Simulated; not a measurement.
Consider the ligand exchange at a Zn–O bond: `FC[O][ZnH]` + `BNC` → `B[N](C)[ZnH]` + `OCF`.

Computed with an electronic-structure code on PBE0-D4/def2-TZVP structures; ΔE is electronic, products minus reactants. CBS: MP2 limit from def2 TZ/QZ plus the TZ coupled-cluster correction, frozen cores. Functionals use def2-TZVPP. Scalar relativity is left out up to krypton. Each species was taken in one conformer, which may not be the lowest.

| level | ΔE (kJ/mol) |
| --- | --- |
| r2SCAN-D4 | 49.1 |
| r2SCAN | 49.6 |

(1) What does CCSD(T)/CBS give? (An estimate is asked.)

Largest T1 diagnostic among the species: 0.016.

Answers

(1) Computed: +46.5 kJ/mol. The listed levels differ from it by 2.6, 3.1 kJ/mol.

The D4 term adds −3.2 kJ/mol with B3LYP and −1.7 kJ/mol with PBE0; it sums over pairs of atoms, weighted by their polarisabilities, and B3LYP, whose exchange is more repulsive, gets the larger term. In def2-TZVPP, CCSD(T) changes the Hartree–Fock value by −17.3 kJ/mol (the triples alone add −2.4 kJ/mol) and MP2 changes it by −21.0 kJ/mol.

B3LYP here is the variant with VWN-RPA as its local correlation; programs differ in this.

CCSD(T)/CBS has its own doubt, a few kJ/mol, so smaller differences from it don't rank the levels.

Wall times of runs on species here (6 to 10 atoms): PBE0-D4/def2-TZVPP single point (4 runs), 0.85 to 2.3 s each; PBE0-D4/def2-TZVP vibrational analysis (2 runs), 24 to 28 s each. They ran on 2 to 4 threads of various AMD EPYC and Arm Neoverse processors (where recorded). Some hosts were shared, and the program was a development build.
